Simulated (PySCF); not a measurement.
PySCF was given this input:
```python
from pyscf import gto, scf

mol = gto.M(
    atom='''
C     0.14525623    1.14677064   -0.13599311
S    -0.08990176   -0.58038300    0.18365813
H     0.74278569   -0.95897363   -0.76538667
H    -0.54889248    1.71464368    0.49642448
H     0.42701272    1.50425797   -1.08172129
''',
    basis='def2-svp',
    spin=1,
    verbose=4,
)

mf = scf.UHF(mol)
mf.kernel()
g = mf.nuc_grad_method()
grad = g.kernel()
```

Task: What is the computed Mulliken (on the basis functions themselves) charges in atom order (HF/def2-SVP, gradient (PySCF))?

Result: C1 -0.16, S2 -0.07, H3 0.06, H4 0.09, H5 0.08

Task: Give the number of basis functions at the level HF/def2-SVP, gradient.

Result: 47

Task: What nuclear repulsion energy does HF/def2-SVP, gradient give?

Result: 50.0432 Eh

Task: Estimate the HOMO energy that HF/def2-SVP, gradient returns for this input.

Result: -8.75 eV

These values belong to the state on which the SCF converged, which isn't shown to be the lowest.
